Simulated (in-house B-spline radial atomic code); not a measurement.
**Mt VIII (Mt7+): [Rn] 5f14 (6d3/2)2**

Level of theory: Dirac-Hartree-Fock, average of the jj configuration, Fermi nucleus of rms radius 6.01962 fm; calculated with a B-spline radial code for spherical atoms.

Z_r = [3n² - l(l+1)]/(2<r>); Z_e = n√(-2ε); the last column is Slater's effective charge. Values are occupation-weighted means over j. An effective charge above Z reflects the relativistic contraction of the inner shells.

```csv
shell,electrons,ε (eV),<r> (bohr),Z_r,Z_e,Slater
1s,2,-178900,0.01034,145.04,114.67,108.70
2s,2,-36162,0.04244,141.38,103.11,104.85
2p,6,-28911,0.0418,119.63,92.19,104.85
3s,2,-9780.4,0.112,120.52,80.43,97.75
3p,6,-7785,0.1191,104.94,71.76,97.75
3d,10,-6039.1,0.1121,93.68,63.20,87.85
4s,2,-2864.1,0.2407,99.72,58.04,81.25
4p,6,-2199,0.264,87.12,50.85,81.25
4d,10,-1551.8,0.2765,75.96,42.72,69.85
4f,14,-1006.3,0.2639,68.21,34.40,58.45
5s,2,-805.97,0.4824,77.73,38.48,51.35
5p,6,-581.97,0.5466,66.77,32.70,51.35
5d,10,-351.01,0.6283,54.91,25.40,37.85
6s,2,-217.48,1.001,53.95,23.99,19.35
5f,14,-152.73,0.7667,41.09,16.75,26.45
6p,6,-151.88,1.197,44.28,20.05,19.35
6d,2,-94.296,1.524,33.46,15.80,8.65
```

The least bound orbital is 6d3/2 at -94.3 eV, and it is also the most diffuse (<r> = 1.524 bohr).

For the 1s electron the small component carries 19.2 % of the norm, the zero-frequency Breit interaction raises the level by 947.4 eV, self-energy by 733.9 eV, and vacuum polarisation lowers it by 244 eV.

The density falls to 0.001 bohr⁻³ at 2.873 bohr; Σ<r²> = 36.556 bohr² gives, by the non-relativistic formula and without the paramagnetism of open shells, a Langevin diamagnetic susceptibility of -28.95×10⁻⁶ cm³/mol.

Run time: the run behind this took 1.3 s on one thread (processor not recorded).
